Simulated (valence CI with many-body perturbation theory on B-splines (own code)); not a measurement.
Values are calculated unless marked as measured or tabulated.
# Ds XCVII: magnetic and hyperfine properties of the levels

Method: configuration interaction combined with many-body perturbation theory (CI+MBPT): four valence electrons over a frozen Dirac-Fock core [Ne], a basis of 11 s, 11 p, 10 d, 8 f, 5 g, 2 h functions for each j, with the one-electron correlation potential Σ1 (screened to all orders), the two-electron term Σ2, the three-electron term Σ3, Breit, model QED; selected single and double excitations, second order for the rest, scaled by the run's own slope (own B-spline code, finite nucleus).

The last digits are not significant, and no measured levels were compared; by estimate large intervals hold to a few tenths of a per cent, small ones and those within an open d or f shell to about a per cent. Among the levels kept, up to 720 cm⁻¹ of a level comes from second order outside the variational space, and about a tenth of that is noise between levels of different J, which matters for small intervals.

A/g_I is the dipole constant over the nuclear g factor μ/I (μ in nuclear magnetons, uniformly magnetised nucleus), B/Q the quadrupole constant per barn. Both hold the static response of the core; the bare values leave it out. Large factors of s and p1/2 electrons are usually good to 5 to 10 %; those of open d and f shells near neutrality can be off by tens of per cent, and small factors of p3/2, d and f electrons come from cancelling terms and can be off by a factor of two or in sign, in half-filled shells by more. B is blank for J = 1/2, where it vanishes, and for nearly pure S terms. Energies count from the lowest level. Levels with J = 0 are left out.

Levels are named by their leading jj configuration (3d3/2^4 stands for four electrons in 3d with j = 3/2), which in mixed levels can hold well under half, so a name can repeat and another be missing. Letters in brackets count levels of one name in rising energy.

| Level | E (eV) | g | A/g_I (MHz) | A/g_I bare | B/Q (MHz/b) | B/Q bare |
| --- | --- | --- | --- | --- | --- | --- |
| (3s^2 3p1/2 3p3/2) J=1 | 2688.9 | 1.472 | -5160000 | -5080000 | 1020000 | 1010000 |
| (3s^2 3p1/2 3p3/2) J=2 | 2701.6 | 1.131 | 6920000 | 6830000 | 2000000 | 1980000 |
| (3s 3p1/2^2 3p3/2) J=2 | 3014.5 | 1.451 | 1.50e+07 | 1.48e+07 | 1960000 | 1940000 |
| (3s 3p1/2^2 3p3/2) J=1 | 3048.5 | 1.023 | -1.11e+07 | -1.09e+07 | 824000 | 818000 |
| (3s^2 3p1/2 3d3/2) J=2 | 3053.3 | 0.749 | 6880000 | 6800000 | 460000 | 467000 |
| (3s^2 3p1/2 3d3/2) J=1 | 3146.2 | 0.907 | -8120000 | -7970000 | 460000 | 459000 |
| (3s 3p1/2^2 3d3/2) J=1 | 3388.1 | 0.460 | -1.41e+07 | -1.38e+07 | 189000 | 193000 |
| (3s 3p1/2^2 3d3/2) J=2 | 3401.7 | 1.074 | 1.50e+07 | 1.48e+07 | 375000 | 382000 |
| (3s^2 3p1/2 3d5/2) J=2 | 3589.7 | 1.262 | -3880000 | -3810000 | 293000 | 294000 |
| (3s^2 3p1/2 3d5/2) J=3 | 3594.6 | 1.078 | 4320000 | 4270000 | 333000 | 335000 |
| (3s 3p1/2^2 3d5/2) J=3 | 3916.6 | 1.306 | 9940000 | 9790000 | 325000 | 326000 |
| (3s 3p1/2^2 3d5/2) J=2 | 3942.5 | 1.030 | -9580000 | -9400000 | 266000 | 267000 |
| (3s^2 3p3/2^2) J=2 | 5407.9 | 1.299 | 908000 | 898000 | 51400 | 50900 |
| (3s 3p1/2 3p3/2^2) J=2 [a] | 5682.5 | 1.489 | 7380000 | 7260000 | 135000 | 134000 |
| (3s 3p1/2 3p3/2^2) J=3 | 5715.8 | 1.286 | 1.39e+07 | 1.37e+07 | 105000 | 105000 |
| (3s 3p1/2 3p3/2^2) J=2 [b] | 5746.9 | 1.104 | 2660000 | 2640000 | -7700 | -7270 |
| (3s 3p1/2 3p3/2^2) J=1 [a] | 5753.1 | 1.214 | 6720000 | 6630000 | -1250000 | -1240000 |
| (3s 3p1/2 3p3/2^2) J=1 [b] | 5780.3 | 1.298 | 1.46e+07 | 1.44e+07 | 1210000 | 1190000 |
| (3s^2 3p3/2 3d3/2) J=3 | 5809.2 | 1.049 | 1310000 | 1300000 | 2330000 | 2310000 |
| (3s^2 3p3/2 3d3/2) J=1 | 5831.6 | 1.125 | 1570000 | 1560000 | -1080000 | -1070000 |
| (3s^2 3p3/2 3d3/2) J=2 | 5834.6 | 1.034 | -726000 | -694000 | -84900 | -84100 |
| (3s 3p1/2 3p3/2 3d3/2) J=2 [a] | 6029.6 | 1.062 | 2860000 | 2830000 | -129000 | -128000 |
| (3s 3p1/2 3p3/2 3d3/2) J=1 [a] | 6040.7 | 1.067 | 4490000 | 4430000 | -923000 | -918000 |
| (3s 3p1/2 3p3/2 3d3/2) J=3 [a] | 6050.3 | 1.086 | 8680000 | 8550000 | 909000 | 905000 |
| (3s 3p1/2 3p3/2 3d3/2) J=4 | 6079.3 | 1.106 | 1.10e+07 | 1.08e+07 | 2290000 | 2280000 |
| (3s 3p1/2 3p3/2 3d3/2) J=2 [b] | 6083.3 | 1.249 | 8330000 | 8200000 | -108000 | -109000 |
| (3s 3p1/2 3p3/2 3d3/2) J=2 [c] | 6099.4 | 0.896 | 7730000 | 7620000 | -722000 | -712000 |
| (3s 3p1/2 3p3/2 3d3/2) J=3 [b] | 6117.6 | 1.053 | 5950000 | 5870000 | 1390000 | 1380000 |
| (3s 3p1/2 3p3/2 3d3/2) J=1 [b] | 6127.5 | 1.103 | 2.15e+07 | 2.11e+07 | 582000 | 580000 |
| (3s 3p1/2 3p3/2 3d3/2) J=3 [c] | 6130.2 | 1.083 | 4560000 | 4500000 | 1970000 | 1950000 |
| (3s 3p1/2 3p3/2 3d3/2) J=1 [c] | 6132.4 | 1.250 | 2.17e+07 | 2.14e+07 | 551000 | 548000 |
| (3s 3p1/2 3p3/2 3d3/2) J=2 [d] | 6142.2 | 1.208 | 1450000 | 1440000 | 1180000 | 1170000 |
| (3s 3p1/2 3p3/2 3d3/2) J=2 [e] | 6175.3 | 0.984 | -1120000 | -1080000 | 123000 | 126000 |
| (3s 3p1/2 3p3/2 3d3/2) J=1 [d] | 6183.9 | 0.995 | -3790000 | -3710000 | -782000 | -778000 |

Timing: the calculation behind this needed 84 s of wall time on one thread of Intel Xeon 6975P-C (Granite Rapids). The host was shared, so the time is rough.
